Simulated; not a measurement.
Reactions of CH₈GeOSi (`CO[SiH2][GeH3]`).

Isolated molecules relaxed with PBE0-D4/def2-TZVP; ΔE leaves out vibrations. CBS: MP2 limit from def2 TZ/QZ plus the TZ coupled-cluster correction, frozen cores. This one scheme is used for every species. Functionals use def2-TZVPP. Open shells (•) are unrestricted, without spin–orbit coupling. For Ge outer-core shells are correlated without core-valence functions, which leaves a few kJ/mol of doubt a bond. Scalar relativity is left out up to krypton. One conformer a species, not always the lowest.

```csv
reaction,ωB97M-V (eV),r2SCAN-D4 (eV)
`CO[SiH2][GeH3]` + `[SiH3][SiH2][SiH2][SiH3]` → `[SiH3][SiH2][SiH2][SiH2][GeH3]` + `CO[SiH3]`,-0.14,-0.12
`CO[SiH2][GeH3]` + H₂S → `CO[SiH2]S` + GeH₄,-0.57,-0.56
`CO[SiH2][GeH3]` + `C=N` → `C=N[SiH2][GeH3]` + CH₃OH,0.52,0.51
`CO[SiH2][GeH3]` + CH₃SH → `CS[SiH2][GeH3]` + CH₃OH,0.27,0.24
`CO[SiH2][GeH3]` → `C[O]`• + `[SiH2][GeH3]`•,4.81,4.45
`CO[SiH2][GeH3]` + `BO` → `BO[SiH2][GeH3]` + CH₃OH,0.07,0.08
`CO[SiH2][GeH3]` → `[CH2]` (triplet) + `O[SiH2][GeH3]`,4.00,3.75
`CO[SiH2][GeH3]` + CH₃SH → `CO[SiH2]CS` + GeH₄,0.02,0.08
`CO[SiH2][GeH3]` → GeH₄ + `CO[SiH]`,1.84,2.11
`CO[SiH2][GeH3]` + `[NH2][AlH2]` → `[AlH2][NH][SiH2][GeH3]` + CH₃OH,0.35,0.36
```

Question: Give the CCSD(T)/CBS values in the same order. (Best estimate.)

Answer: the program gave: -0.15, -0.54, 0.52, 0.24, 4.92, 0.05, 3.95, 0.06, 1.96, 0.33 eV.

Largest T1 diagnostic: 0.019, for `C[O]`•.

Wall times of runs on species here: PBE0-D4/def2-TZVP vibrational analysis (19 runs), 1.9 s to 3.5 min each. They ran on 2 to 4 threads of various AMD EPYC, Arm Neoverse and Intel Xeon processors (where recorded), plus one NVIDIA H100 GPU for one of the runs. Some shared hosts and GPUs; development build.
